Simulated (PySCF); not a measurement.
Isomers of C7H6F2, one GFN2-xTB conformer each. Single-point energies are computed at PBE0/pcSseg-1 (PySCF, gas phase, no added dispersion term), electronic only.

**Question.** Rank them by PBE0/pcSseg-1 energy, lowest first (kJ/mol).
A. `FC1=CC2(CC2)C(F)=C1`
B. 2,4-difluorotoluene, `Cc1ccc(F)cc1F`
C. `Fc1c(F)cc(cc1)C` (3,4-difluorotoluene)
D. `[CH:1]#[C:2][C@@H:3]1[CH2:4][CH2:5][C:6]([F:7])=[C:8]1[F:9]` with C2–C3–C4–C5 -97°, C3–C4–C5–C6 -20°, C4–C5–C6–F7 -168°, C2–C3–C8–C6 106°
E. `[F:1][CH:2]([F:3])[c:4]1[cH:5][cH:6][cH:7][cH:8][cH:9]1` with F1–C2–C4–C5 -61° (PhCHF2)

**Answer.** E (0.0), B (7.3), C (27.4), A (196.7), D (293.8).

As drawn, the lowest has an aromatic ring and two fluorines on one carbon, which the highest lacks; the highest has a C≡C bond and a C=C bond outside aromatic rings, which the lowest lacks. Neighbours about 10 kJ/mol apart or less (FC(F)c1ccccc1 and Cc1ccc(F)cc1F) can change places with a better method, another conformer or zero-point energy. GFN2-xTB itself gives, in the same order: 26.1, 0.0, 14.8, 131.3, 226.0. GFN2-xTB puts Cc1ccc(F)cc1F lowest instead; measured from each level's own lowest isomer, the values differ by up to 67.8 kJ/mol (C#C[C@@H]1CCC(F)=C1F: 226.0 against 293.8).

**Question.** Which frontier levels, dipoles and rotational constants go with these structures?

**Answer.** 
```csv
SMILES,"HOMO (eV, PBE0/pcSseg-1)",LUMO (eV),dipole (D),"A, B, C (MHz)"
FC(F)c1ccccc1,-7.73,-0.82,2.45,"3676, 1079, 977.6"
Cc1ccc(F)cc1F,-7.13,-0.54,1.79,"3084, 1282, 910.7"
Cc1ccc(F)c(F)c1,-7.12,-0.58,3.05,"3014, 1304, 915.4"
FC1=CC2(CC2)C(F)=C1,-6.33,-0.78,2.13,"2854, 1360, 991.5"
C#C[C@@H]1CCC(F)=C1F,-7.14,0.43,2.67,"2395, 1364, 1054"
```

Timing: 5 timed runs behind this (PBE0/pcSseg-1 NMR shielding; inputs of 15 atoms) took 22 to 43 s of wall time each (median 25 s), on one thread of Arm Neoverse V2 (where recorded). Some hosts were shared with other jobs.
